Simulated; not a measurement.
Reactions of CH₅FN₂OSi (`N=C[Si](N)(O)F`).

Isolated molecules relaxed with PBE0-D4/def2-TZVP; ΔE leaves out vibrations. CCSD(T)/CBS is the MP2 limit (def2-TZVPP, def2-QZVPP) plus CCSD(T) − MP2 in def2-TZVPP, frozen cores. This one scheme is used for every species. For Br outer-core shells are correlated without core-valence functions, which leaves a few kJ/mol of doubt a bond. Scalar relativity is left out up to krypton. Each species was taken in one conformer, which may not be the lowest.

Order these by ΔE at CCSD(T)/CBS, lowest first. (An estimate is asked.)
A. `N=C[Si](N)(O)F` → `N[Si@@H]1N[C@@]1(O)F`
B. `N=C[Si](N)(O)F` + `C=C(O)Br` → `N[Si](O)(F)Br` + `C=C(O)C=N`
C. `N=C[Si](N)(O)F` + SiH₄ → `N=C[Si](O)(F)[SiH3]` + NH₃
D. `N=C[Si](N)(O)F` → `N[SiH](F)/N=C/O`
E. `N=C[Si](N)(O)F` + `NBO` → `N[Si](O)(O)F` + `N=CBN`
F. `N=C[Si](N)(O)F` + CH₃OH → `CO[Si](N)(O)F` + `C=N`
G. `N=C[Si](N)(O)F` → `N=CF` + `N[Si]O`

B (-1.87 eV), F (-1.21 eV), E (-0.06 eV), D (+0.57 eV), C (+0.89 eV), G (+3.48 eV), A (+3.96 eV).

Largest T1 diagnostic: 0.014, for `N[Si]O`.

Wall-clock times of runs on species here: PBE0-D4/def2-TZVP vibrational analysis (14 runs), 7.5 s to 3.7 min each. They ran on 2 to 4 threads of various AMD EPYC, Arm Neoverse and Intel Xeon processors (where recorded). Some shared hosts; development build.
